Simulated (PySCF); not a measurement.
Compound: In(NMe3)Me3, C6H18InN.
Bonds: In1–N2, In1–C15, In1–C19, In1–C23, N2–C3, N2–C4, N2–C5. Hydrogens: H6, H7, H8 on C3; H9, H10, H11 on C4; H12, H13, H14 on C5; H16, H17, H18 on C15; H20, H21, H22 on C19; H24, H25, H26 on C23.

Method: PySCF 2.14.0, PBE0-D3(BJ)/def2-SVP geometry optimisation, gas phase, def2 core potentials past Kr; density fitting, grid level 1; the optimiser is geomeTRIC in internal coordinates, started from a GFN2-xTB structure with every atom displaced at random (about 0.03 Å).

Geometry at step 1:
```
atom  x, y, z in Å
In1     0.0241   -0.0309   -1.2806
N2     -0.0337   -0.0003    1.1364
C3      0.6909   -1.1827    1.5765
C4      0.6428    1.2238    1.5771
C5     -1.4083   -0.0156    1.5810
H6      0.7525   -1.2481    2.6823
H7      1.7311   -1.1619    1.2149
H8      0.2307   -2.0969    1.1773
H9      1.6574    1.2210    1.1763
H10     0.0686    2.0927    1.2288
H11     0.6350    1.2717    2.6819
H12    -1.9508    0.8778    1.2308
H13    -1.9123   -0.9063    1.1836
H14    -1.4783   -0.0272    2.6891
C15     2.1811    0.0155   -1.6294
H16     2.3645    0.1765   -2.7036
H17     2.6947   -0.9031   -1.3084
H18     2.6469    0.8717   -1.1132
C19    -1.0298    1.8380   -1.5383
H20    -1.2417    2.0040   -2.6096
H21    -0.4455    2.7044   -1.1876
H22    -2.0057    1.8199   -1.0242
C23    -1.0888   -1.8734   -1.6474
H24    -2.1208   -1.8365   -1.2642
H25    -0.6057   -2.7190   -1.1385
H26    -1.1404   -2.1089   -2.7210
```

Task: Give the atomic forces at this geometry.

Result: 
| atom | Fx (eV/Å) | Fy (eV/Å) | Fz (eV/Å) |
| --- | --- | --- | --- |
| In1 | 0.030 | -0.097 | -0.303 |
| N2 | 0.441 | 0.219 | -0.152 |
| C3 | 0.338 | -0.107 | 0.199 |
| C4 | -0.707 | -0.395 | 0.167 |
| C5 | -0.392 | -0.038 | 0.249 |
| H6 | -0.193 | -0.023 | -0.025 |
| H7 | -0.097 | 0.131 | -0.131 |
| H8 | -0.134 | 0.032 | 0.050 |
| H9 | 0.232 | 0.235 | 0.027 |
| H10 | 0.189 | 0.043 | -0.226 |
| H11 | 0.303 | -0.004 | 0.067 |
| H12 | 0.150 | -0.099 | -0.102 |
| H13 | -0.073 | -0.023 | 0.019 |
| H14 | 0.026 | -0.071 | -0.048 |
| C15 | 0.012 | 0.154 | 0.182 |
| H16 | 0.002 | -0.139 | -0.017 |
| H17 | 0.039 | -0.022 | -0.093 |
| H18 | -0.001 | -0.035 | 0.042 |
| C19 | -0.214 | 0.259 | -0.145 |
| H20 | 0.025 | -0.016 | 0.074 |
| H21 | -0.076 | -0.010 | 0.026 |
| H22 | 0.052 | 0.093 | 0.005 |
| C23 | -0.066 | -0.076 | 0.291 |
| H24 | -0.049 | 0.125 | -0.067 |
| H25 | 0.115 | -0.159 | -0.068 |
| H26 | 0.048 | 0.023 | -0.019 |

The largest, 0.83 eV/Å, acts on C4; the rms over all components is 0.172 eV/Å. The forces sum to zero within rounding, as they must for an isolated molecule in no field.

Task: Give the force on C4 in Eh/bohr and in nN.

Result: 0.827 eV/Å ÷ 51.422 = 0.01608 Eh/bohr, and 0.827 eV/Å × 1.602 = 1.32 nN.

Task: How far is this geometry from the end of the optimisation?

Result: 0.066 eV above it, and 0.066 Å rms away after alignment. The bonds farthest from their final lengths, with half the difference of the two atoms' forces along the bond (positive lengthens):

```tsv
bond	now (Å)	final (Å)	force along bond (eV/Å)
In1–N2	2.418	2.446	+0.07
In1–C19	2.161	2.188	+0.20
N2–C5	1.445	1.457	+0.46
N2–C4	1.466	1.457	-0.47
C4–H9	1.091	1.098	+0.46
In1–C23	2.184	2.187	-0.03
```

The angle farthest from its final value is N2–In1–C15, 100.5° against 96.9°.

Of the 3 listed bonds off by 0.010 Å or more, this force points towards the final length in 3.

What follows is the cost of the whole optimisation. On Intel Xeon Platinum 8259CL at 2.50 GHz, one thread, no GPU, shared host with 96 logical CPUs at a one-minute load of 25, this took 4.5 min of wall time and 1.1 GiB of memory at its peak.
